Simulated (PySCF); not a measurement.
**Bonding in 2-ethylbutanal**

Compound: 2-ethylbutanal, C₆H₁₂O.
Numbering: `[CH3:1][CH2:2][CH:3]([CH:4]=[O:5])[CH2:6][CH3:7]` (hydrogens: H8, H9, H10 on C1; H11, H12 on C2; H13 on C3; H14 on C4; H15, H16 on C6; H17, H18, H19 on C7)

Geometry (GFN2-xTB, Å), atoms numbered from 1 in this order:
```xyz
19
C6H12O angstrom
C      2.4914   -0.4474   -0.2382
C      1.3728    0.4384    0.2976
C     -0.0131   -0.0579   -0.1370
C     -0.2679   -1.4038    0.4825
O     -0.4697   -2.4269   -0.1075
C     -1.1102    0.9157    0.3148
C     -2.4843    0.5108   -0.2051
H      2.3781   -1.4696    0.1167
H      3.4596   -0.0739    0.0876
H      2.4776   -0.4629   -1.3256
H      1.4171    0.4670    1.3891
H      1.5091    1.4590   -0.0671
H     -0.0402   -0.1599   -1.2260
H     -0.2544   -1.3780    1.5926
H     -1.1274    0.9550    1.4066
H     -0.8635    1.9152   -0.0498
H     -2.7533   -0.4815    0.1498
H     -2.4916    0.4946   -1.2926
H     -3.2401    1.2155    0.1340
```

Bond orders from the PBE0/pcSseg-1 density (PySCF). One conformer (not necessarily the lowest) at the GFN2-xTB geometry, without solvent, vibrations or thermal averaging.

How far do the computed orders between heavy atoms stray from the drawn ones?

The largest departure is 0.065, at C3–C4 (drawn single, 0.935).

Set the Mayer orders of the bonds between heavy atoms beside their lengths.

```tsv
bond	drawn as	length (Å)	Mayer order
C1–C2	single	1.524	1.061
C2–C3	single	1.535	1.002
C3–C4	single	1.503	0.935
C4–O5	double	1.198	2.026
C3–C6	single	1.535	1.002
C6–C7	single	1.524	1.061
```

Bonds between the same two heavy elements. C–C: lowest C3–C4 (0.935, 1.503 Å), highest C1–C2 and C6–C7 (1.061, 1.524 Å); in 4 of the 10 pairs the longer bond (by over 0.003 Å) has the higher order (by 0.02 or more). Bonds named together lie within 0.004.

And the bonds to hydrogen?

C–H: 0.92 to 0.97 (12 bonds).

Sum the orders of all bonds at each heavy atom with more than one neighbour and set the sums beside the valence in the SMILES.

C1 3.951 (drawn 4), C2 3.956 (drawn 4), C3 3.872 (drawn 4), C4 3.883 (drawn 4), C6 3.956 (drawn 4), C7 3.951 (drawn 4). Orders between atoms that aren't bonded are not in these sums.

For a closed shell the Mayer order of atoms A and B is Σ (PS)μν (PS)νμ over the basis functions μ on A and ν on B, with P the density and S the overlap matrix.

The run behind these numbers computed NMR shieldings as well. Hardware: an Intel Xeon Platinum 8175M at 2.50 GHz with one thread (shared host). Cost: 48 s of wall time, 0.81 GiB resident at most.
